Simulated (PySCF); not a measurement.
**Pm(CH3)3 at several levels of theory**

Computed with PySCF 2.14.0 (density fitting, no spin-orbit coupling) at the geometry relaxed with PBE0:

```xyz
13
Pm(CH3)3 (singlet in the valence; each metal's 4f electrons, 4 of them, lie in its core potential, out of spins and levels)
Pm    0.0000    0.0000   -0.8767
C     2.2439    0.0022    0.0369
H     3.0373    0.2759   -0.6873
H     2.3239    0.7278    0.8697
H     2.5227   -0.9863    0.4513
C    -1.1238    1.9422    0.0369
H    -1.7576    2.4925   -0.6873
H    -1.7923    1.6486    0.8697
H    -0.4072    2.6779    0.4513
C    -1.1201   -1.9443    0.0369
H    -1.2797   -2.7684   -0.6873
H    -0.5316   -2.3764    0.8697
H    -2.1156   -1.6916    0.4513
```

```csv
level,basis,state,HOMO (eV),gap (eV),charge on Pm1 (e),population of f-type functions on Pm1 (polarisation alone where 4f lies in the core),dipole about the centre of mass (D),largest force component (eV/Å)
PBE0,"Pm lcecp-1-SVP with ECP50, C def2-SVP, H def2-SVP",singlet,-6.13,4.55,1.11,0.04,4.61,0.01
BP86,the same,singlet,-5.00,2.86,0.92,0.03,4.16,0.26
PBE0,"Pm lcecp-1-TZVP with ECP50, C def2-TZVP, H def2-TZVP",singlet,-6.21,4.56,1.51,0.04,4.82,0.29
```

In the lcecp rows the 4f levels are missing from HOMO and gap, and the state counts the valence alone.

Charges are Mulliken's, which hang on the basis. The relaxation used the grid (50, 194), these runs (75, 302) or, all-electron (x2c bases, spin-free X2C Hamiltonian), (99, 590).

(1) A further run in the first row's basis gives HOMO (eV) -5.88, gap (eV) 4.00, charge on Pm1 (e) 1.02, population of f-type functions on Pm1 (polarisation alone where 4f lies in the core) 0.04, dipole about the centre of mass (D) 4.54, largest force component (eV/Å) 0.31. Which level was it?
A. B3LYP
B. BLYP
C. CAM-B3LYP

An lcecp potential fixes the number of 4f electrons, so in runs with it no electron can move into or out of that shell.

## Answers

(1) A. The others give HOMO -4.75 eV (BLYP); -7.43 eV (CAM-B3LYP).

Time and hardware: 6 timed runs behind this (inputs of 13 atoms) took 12 to 52 s of wall time each (median 18 s), on 2 threads of Arm Neoverse V1. The hosts were shared with other jobs.
